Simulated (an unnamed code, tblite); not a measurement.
Forces on Si4C4⁻ at its r2SCAN-D4/def2-SVPD geometry. The state is a doublet with charge -1.

The xTB rows come from tblite. Another isomer (doublet) lies 0.35 eV lower at PBE0-D4/def2-TZVPD; other spin states weren't run for this one.

GFN1-xTB (tblite), largest force 1.11 eV/Å:

```xyz
8
positions Å, forces eV/Å
Si    0.732    0.453   -0.653   -0.083   -0.600   -0.412
Si    1.344   -3.022   -4.616    0.181   -0.287   -0.517
Si    0.306   -1.509   -1.777   -0.017    0.821    0.751
Si   -1.664    2.370    4.497   -0.012    0.012    0.029
C    -0.110    0.763    0.836   -0.270    0.347    0.697
C    -0.563    1.259    1.927    0.119   -0.163   -0.316
C     1.001   -2.057   -3.266   -0.018   -0.013    0.015
C    -1.047    1.743    3.052    0.100   -0.116   -0.248
```

GFN2-xTB (tblite), largest force 2.83 eV/Å:

```
Si 0.192 -1.380 -1.500
Si 0.411 -1.148 -1.612
Si -0.069 1.727 1.630
Si -0.602 0.605 1.402
C -1.027 0.529 1.948
C 0.076 0.125 0.001
C 0.004 0.623 0.546
C 1.014 -1.078 -2.415
```

PBE-D4/def2-TZVPD (unnamed code), largest force 0.22 eV/Å:

```
Si 0.046 0.093 0.016
Si 0.003 -0.014 -0.017
Si -0.059 -0.089 0.006
Si -0.016 0.013 0.034
C -0.077 0.061 0.165
C 0.001 -0.019 -0.018
C 0.017 0.032 0.004
C 0.085 -0.077 -0.190
```

Wall time with 8 atoms in the input: PBE-D4/def2-TZVPD single point in the unnamed code, 12 s on 4 threads, on Arm Neoverse V2. The hosts were shared with other jobs. The unnamed code was a development build.
